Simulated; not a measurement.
One geometry of Gd(OMe)3 (C₃H₉GdO₃), several levels of theory.

```yaml
crystal:
  periodic: [false, false, false]
  atoms:
    - {symbol: Gd, position_ang: [0.349236, -0.573191, -0.908466]}
    - {symbol: O, position_ang: [2.031280, -0.004248, 0.099491]}
    - {symbol: C, position_ang: [3.001745, 0.496839, 0.948713]}
    - {symbol: H, position_ang: [3.779572, 1.066865, 0.399695]}
    - {symbol: H, position_ang: [3.525623, -0.308077, 1.504929]}
    - {symbol: H, position_ang: [2.577392, 1.186144, 1.707141]}
    - {symbol: O, position_ang: [-0.715505, 1.022603, -1.607091]}
    - {symbol: C, position_ang: [-1.468367, 2.165006, -1.813483]}
    - {symbol: H, position_ang: [-1.544010, 2.417789, -2.891315]}
    - {symbol: H, position_ang: [-1.031996, 3.051314, -1.308217]}
    - {symbol: H, position_ang: [-2.506940, 2.056559, -1.437537]}
    - {symbol: O, position_ang: [-0.812801, -1.858490, 0.172303]}
    - {symbol: C, position_ang: [-1.614250, -2.528199, 1.079646]}
    - {symbol: H, position_ang: [-1.021190, -3.143767, 1.787733]}
    - {symbol: H, position_ang: [-2.325439, -3.214840, 0.574886]}
    - {symbol: H, position_ang: [-2.224360, -1.832317, 1.691582]}
basis:
  gaussian: {orbitals: def2-TZVP, initial_orbitals: start.molden}
magnetization: {spin_polarized: true, initial_magnetization: 7}
hamiltonian: {xc: hf}
scf: {omitted_lower_state_checks: [starts]}
output: {forces: true, orbitals: {seedname: orbitals}}
```

The file start.molden holds the orbitals of an earlier run on this structure, at another level or in another basis.

```sh
$ dft run in.yaml --threads 4 --pin off --events-out ev --progress --plain --max-ram 6963MiB
```

Shortened log:

```
Functional definition: HF
basis functions trapped inside cores are left out: 1
2737 factors; their error is unknown
mean field evaluation 1: about -30125.3054 eV, gradient 2.9e1 eV
mean field evaluation 2: about -30127.2054 eV, gradient 1.9e0 eV
mean field evaluation 4: about -30127.5344 eV, gradient 5.0e-1 eV
mean field -30127.53491780 eV, -1107.1664870525 hartree, gradient 2.6e-5 eV, S^2 15.762727; 0 other end points of the search recorded, 0 dependent functions left out
reference -30127.53491780 eV, -1107.1664870525 hartree; 47, 40 occupied and 285, 292 virtual orbitals, 2737 factors
Total energy: -30127.53491780 eV, -1107.1664870525 hartree
Atom 0 at     0.349236    -0.573191    -0.908466 Å, force     0.149360    -0.273544    -0.418129 eV/Å
Atom 1 at     2.031280    -0.004248     0.099491 Å, force     1.176585     0.430530     0.755980 eV/Å
Atom 2 at     3.001745     0.496839     0.948713 Å, force     0.365769     0.162369     0.272225 eV/Å
Atom 3 at     3.779572     1.066865     0.399695 Å, force    -0.519215    -0.368532     0.253892 eV/Å
Atom 4 at     3.525623    -0.308077     1.504929 Å, force    -0.381824     0.429035    -0.390450 eV/Å
Atom 5 at     2.577392     1.186144     1.707141 Å, force     0.168972    -0.435285    -0.498561 eV/Å
Atom 6 at    -0.715505     1.022603    -1.607091 Å, force    -0.773631     1.168693    -0.426863 eV/Å
Atom 7 at    -1.468367     2.165006    -1.813483 Å, force    -0.254826     0.385686    -0.143767 eV/Å
Atom 8 at    -1.544010     2.417789    -2.891315 Å, force     0.091781    -0.219753     0.636293 eV/Å
Atom 9 at    -1.031996     3.051314    -1.308217 Å, force    -0.195882    -0.608707    -0.269665 eV/Å
Atom 10 at    -2.506940     2.056559    -1.437537 Å, force     0.672294    -0.029622    -0.194827 eV/Å
Atom 11 at    -0.812801    -1.858490     0.172303 Å, force    -0.815760    -0.883507     0.820347 eV/Å
Atom 12 at    -1.614250    -2.528199     1.079646 Å, force    -0.296435    -0.269997     0.279187 eV/Å
Atom 13 at    -1.021190    -3.143767     1.787733 Å, force    -0.282203     0.417340    -0.486575 eV/Å
Atom 14 at    -2.325439    -3.214840     0.574886 Å, force     0.475831     0.445977     0.232553 eV/Å
Atom 15 at    -2.224360    -1.832317     1.691582 Å, force     0.419185    -0.350685    -0.421640 eV/Å
Dipole moment:     0.212580    -0.337192    -0.533881 e Å
Checks for a lower state left out: starts
```

It took 23 s on 4 threads of Arm Neoverse V2 on a shared host, peak host memory 1.9 GiB.

Geometry: r2SCAN-D4/def2-SVP.

In the def2 sets Gd takes a core potential; there is no spin–orbit coupling.
